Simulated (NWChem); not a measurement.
System: C₄H₁₀N, doublet; SMILES CC[N]CC

NWChem input:

```
start job
memory heap 200 mb stack 900 mb global 1100 mb
geometry units angstroms
  C      2.414680    -0.323359     0.151550
  C      1.165498     0.543138     0.018340
  N      0.011196    -0.253210    -0.095039
  C     -1.204152     0.319688     0.318651
  C     -2.385784    -0.321646    -0.403467
  H      2.387340    -0.871404     1.089657
  H      2.450110    -1.040393    -0.663150
  H      3.309084     0.294229     0.127433
  H      1.103443     1.274317     0.846309
  H      1.258313     1.143394    -0.906073
  H     -1.224151     1.420109     0.206043
  H     -1.315208     0.126609     1.402094
  H     -2.340752    -1.400664    -0.290245
  H     -2.344443    -0.086150    -1.463645
  H     -3.324275     0.044874     0.005009
end
basis spherical
  * library def2-svp
end
dft
  odft
  mult 2
  xc pbe0
  iterations 150
end
driver
  maxiter 120
end
task dft optimize
```

Parts of the log:

```
             Northwest Computational Chemistry Package (NWChem) 7.3.0
             --------------------------------------------------------

 C2  symmetry detected

                             Geometry "geometry" -> ""
                             -------------------------

 Output coordinates in angstroms (scale by  1.889725989 to convert to a.u.)

  No.       Tag          Charge          X              Y              Z
 ---- ---------------- ---------- -------------- -------------- --------------
    1 C                    6.0000    -2.41333322     0.11810210    -0.35828275
    2 C                    6.0000    -1.17329395    -0.24944057     0.45179820
    3 N                    7.0000     0.00000000     0.00000000    -0.28242537
    4 C                    6.0000     1.17329395     0.24944057     0.45179820
    5 C                    6.0000     2.41333322    -0.11810210    -0.35828275
    6 H                    1.0000    -2.44168087     1.19148143    -0.52619940
    7 H                    1.0000    -2.37945950    -0.37878122    -1.32321031
    8 H                    1.0000    -3.31458395    -0.18217431     0.17042836
    9 H                    1.0000    -1.18178147     0.25615393     1.43582372
   10 H                    1.0000    -1.21212044    -1.33299837     0.67055377
   11 H                    1.0000     1.18178147    -0.25615393     1.43582372
   12 H                    1.0000     1.21212044     1.33299837     0.67055377
   13 H                    1.0000     2.37945950     0.37878122    -1.32321031
   14 H                    1.0000     2.44168087    -1.19148143    -0.52619940
   15 H                    1.0000     3.31458395     0.18217431     0.17042836

 Effective nuclear repulsion energy (a.u.)     179.8348248682

      Symmetry information
      --------------------

 Group name             C2
 Group number              4
 Group order               2
 No. of unique centers     8

                                Z-matrix (autoz)
                                --------

 Units are Angstrom for bonds and degrees for angles

      Type          Name      I     J     K     L     M      Value
      ----------- --------  ----- ----- ----- ----- ----- ----------
    1 Stretch                  1     2                       1.52611
    2 Stretch                  1     6                       1.08680
    3 Stretch                  1     7                       1.08588
    4 Stretch                  1     8                       1.08718
    5 Stretch                  2     3                       1.40639
    6 Stretch                  2     9                       1.10635
    7 Stretch                  2    10                       1.10610
    8 Stretch                  3     4                       1.40639
    9 Stretch                  4     5                       1.52611
   10 Stretch                  4    11                       1.10635
   11 Stretch                  4    12                       1.10610
   12 Stretch                  5    13                       1.08588
   13 Stretch                  5    14                       1.08680
   14 Stretch                  5    15                       1.08718
   15 Bend                     1     2     3               110.98009
   16 Bend                     1     2     9               110.84437
   17 Bend                     1     2    10               108.20305
   18 Bend                     2     1     6               109.94200
   19 Bend                     2     1     7               109.64183
   20 Bend                     2     1     8               110.42169
   21 Bend                     2     3     4               117.05842
   22 Bend                     3     2     9               112.93515
   23 Bend                     3     2    10               107.83530
   24 Bend                     3     4     5               110.98009
   25 Bend                     3     4    11               112.93515
   26 Bend                     3     4    12               107.83530
   27 Bend                     4     5    13               109.64183
   28 Bend                     4     5    14               109.94200
   29 Bend                     4     5    15               110.42169
   30 Bend                     5     4    11               110.84437
   31 Bend                     5     4    12               108.20305
   32 Bend                     6     1     7               108.38818
   33 Bend                     6     1     8               109.04447
   34 Bend                     7     1     8               109.36733
   35 Bend                     9     2    10               105.75389
   36 Bend                    11     4    12               105.75389
   37 Bend                    13     5    14               108.38818
   38 Bend                    13     5    15               109.36733
   39 Bend                    14     5    15               109.04447
   40 Torsion                  1     2     3     4         154.32507
   41 Torsion                  2     3     4     5         154.32507
   42 Torsion                  2     3     4    11          29.15061
   43 Torsion                  2     3     4    12         -87.32637
   44 Torsion                  3     2     1     6         -66.05786
   45 Torsion                  3     2     1     7          53.00718
   46 Torsion                  3     2     1     8         173.57863
   47 Torsion                  3     4     5    13          53.00718
   48 Torsion                  3     4     5    14         -66.05786
   49 Torsion                  3     4     5    15         173.57863
   50 Torsion                  4     3     2     9          29.15061
   51 Torsion                  4     3     2    10         -87.32637
   52 Torsion                  6     1     2     9          60.28326
   53 Torsion                  6     1     2    10         175.81634
   54 Torsion                  7     1     2     9         179.34830
   55 Torsion                  7     1     2    10         -65.11862
   56 Torsion                  8     1     2     9         -60.08025
   57 Torsion                  8     1     2    10          55.45283
   58 Torsion                 11     4     5    13         179.34830
   59 Torsion                 11     4     5    14          60.28326
   60 Torsion                 11     4     5    15         -60.08025
   61 Torsion                 12     4     5    13         -65.11862
   62 Torsion                 12     4     5    14         175.81634
   63 Torsion                 12     4     5    15          55.45283

                           NWChem Geometry Optimization
                           ----------------------------

 maximum gradient threshold         (gmax) =   0.000450
 rms gradient threshold             (grms) =   0.000300
 maximum cartesian step threshold   (xmax) =   0.001800
 rms cartesian step threshold       (xrms) =   0.001200
 fixed trust radius                (trust) =   0.300000
 source of zmatrix                         =   autoz

          -------------------
          Energy Minimization
          -------------------

 Using diagonal initial Hessian
 Scaling for Hessian diagonals: bonds = 1.00  angles = 0.25  torsions = 0.10

          --------
          Step   0

                                 NWChem DFT Module
                                 -----------------

 Summary of "ao basis" -> "ao basis" (spherical)
 ------------------------------------------------------------------------------
       Tag                 Description            Shells   Functions and Types
 ---------------- ------------------------------  ------  ---------------------
 C                          def2-svp                 6       14   3s2p1d
 N                          def2-svp                 6       14   3s2p1d
 H                          def2-svp                 3        5   2s1p

      Symmetry analysis of basis
      --------------------------

        a          61
        b          59

[...]

      ----------------------
      Optimization converged
      ----------------------

  Step       Energy      Delta E   Gmax     Grms     Xrms     Xmax
  ---- ---------------- -------- -------- -------- -------- --------
@   18    -212.72337292 -3.1D-09  0.00001  0.00000  0.00059  0.00118
                                     ok       ok       ok       ok

                                Z-matrix (autoz)
                                --------

 Units are Angstrom for bonds and degrees for angles

      Type          Name      I     J     K     L     M      Value     Gradient
      ----------- --------  ----- ----- ----- ----- ----- ---------- ----------
    1 Stretch                  1     2                       1.51723   -0.00000
    2 Stretch                  1     6                       1.10015   -0.00000
    3 Stretch                  1     7                       1.10016    0.00000
    4 Stretch                  1     8                       1.10054    0.00000
    5 Stretch                  2     3                       1.42766   -0.00001
    6 Stretch                  2     9                       1.11289    0.00000
    7 Stretch                  2    10                       1.11289    0.00000
    8 Stretch                  3     4                       1.42766   -0.00001
    9 Stretch                  4     5                       1.51723   -0.00000
   10 Stretch                  4    11                       1.11289    0.00000
   11 Stretch                  4    12                       1.11289    0.00000
   12 Stretch                  5    13                       1.10016    0.00000
   13 Stretch                  5    14                       1.10015   -0.00000
   14 Stretch                  5    15                       1.10054    0.00000
   15 Bend                     1     2     3               112.36351    0.00000
   16 Bend                     1     2     9               110.32164   -0.00000
   17 Bend                     1     2    10               110.33499   -0.00000
   18 Bend                     2     1     6               110.53351    0.00000
   19 Bend                     2     1     7               110.53820    0.00000
   20 Bend                     2     1     8               111.26846   -0.00000
   21 Bend                     2     3     4               113.63724   -0.00000
   22 Bend                     3     2     9               109.63470    0.00000
   23 Bend                     3     2    10               109.69612   -0.00000
   24 Bend                     3     4     5               112.36351    0.00000
   25 Bend                     3     4    11               109.63470    0.00000
   26 Bend                     3     4    12               109.69612   -0.00000
   27 Bend                     4     5    13               110.53820    0.00000
   28 Bend                     4     5    14               110.53351    0.00000
   29 Bend                     4     5    15               111.26846   -0.00000
   30 Bend                     5     4    11               110.32164   -0.00000
   31 Bend                     5     4    12               110.33499   -0.00000
   32 Bend                     6     1     7               107.61317   -0.00000
   33 Bend                     6     1     8               108.38862   -0.00000
   34 Bend                     7     1     8               108.38444   -0.00000
   35 Bend                     9     2    10               104.17503    0.00000
   36 Bend                    11     4    12               104.17503    0.00000
   37 Bend                    13     5    14               107.61317   -0.00000
   38 Bend                    13     5    15               108.38444   -0.00000
   39 Bend                    14     5    15               108.38862   -0.00000
   40 Torsion                  1     2     3     4        -179.75391    0.00000
   41 Torsion                  2     3     4     5        -179.75391    0.00000
   42 Torsion                  2     3     4    11          57.18719    0.00000
   43 Torsion                  2     3     4    12         -56.63338    0.00000
   44 Torsion                  3     2     1     6         -59.46725   -0.00000
   45 Torsion                  3     2     1     7          59.56968   -0.00000
   46 Torsion                  3     2     1     8        -179.94984   -0.00000
   47 Torsion                  3     4     5    13          59.56968   -0.00000
   48 Torsion                  3     4     5    14         -59.46725   -0.00000
   49 Torsion                  3     4     5    15        -179.94984   -0.00000
   50 Torsion                  4     3     2     9          57.18719    0.00000
   51 Torsion                  4     3     2    10         -56.63338    0.00000
   52 Torsion                  6     1     2     9          63.20512    0.00000
   53 Torsion                  6     1     2    10         177.77141   -0.00000
   54 Torsion                  7     1     2     9        -177.75795    0.00000
   55 Torsion                  7     1     2    10         -63.19167    0.00000
   56 Torsion                  8     1     2     9         -57.27747    0.00000
   57 Torsion                  8     1     2    10          57.28881    0.00000
   58 Torsion                 11     4     5    13        -177.75795    0.00000
   59 Torsion                 11     4     5    14          63.20512    0.00000
   60 Torsion                 11     4     5    15         -57.27747    0.00000
   61 Torsion                 12     4     5    13         -63.19167    0.00000
   62 Torsion                 12     4     5    14         177.77141   -0.00000
   63 Torsion                 12     4     5    15          57.28881    0.00000

                         Geometry "geometry" -> "geometry"
                         ---------------------------------

 Output coordinates in angstroms (scale by  1.889725989 to convert to a.u.)

  No.       Tag          Charge          X              Y              Z
 ---- ---------------- ---------- -------------- -------------- --------------
    1 C                    6.0000    -2.44592078     0.00893087    -0.38971628
    2 C                    6.0000    -1.19485066     0.00730685     0.46866262
    3 N                    7.0000     0.00000000     0.00000000    -0.31268591
    4 C                    6.0000     1.19485066    -0.00730685     0.46866262
    5 C                    6.0000     2.44592078    -0.00893087    -0.38971628
    6 H                    1.0000    -2.46465974     0.89406479    -1.04280071
    7 H                    1.0000    -2.47232117    -0.88161251    -1.03514636
    8 H                    1.0000    -3.35530734     0.01548022     0.23008789
    9 H                    1.0000    -1.19157864     0.88823949     1.14871084
   10 H                    1.0000    -1.19873259    -0.86775391     1.15624386
   11 H                    1.0000     1.19157864    -0.88823949     1.14871084
   12 H                    1.0000     1.19873259     0.86775391     1.15624386
   13 H                    1.0000     2.47232117     0.88161251    -1.03514636
   14 H                    1.0000     2.46465974    -0.89406479    -1.04280071
   15 H                    1.0000     3.35530734    -0.01548022     0.23008789

 Effective nuclear repulsion energy (a.u.)     178.4414281856

      Symmetry information
      --------------------

 Group name             C2
 Group number              4
 Group order               2
 No. of unique centers     8

                Final and change from initial internal coordinates
                --------------------------------------------------

                                Z-matrix (autoz)
                                --------

 Units are Angstrom for bonds and degrees for angles

[...]
```

Level: PBE0/def2-SVP, spin-unrestricted. In the optimisation the excess spin sits in b (C2, its own frame). Not confirmed as a minimum by frequencies.
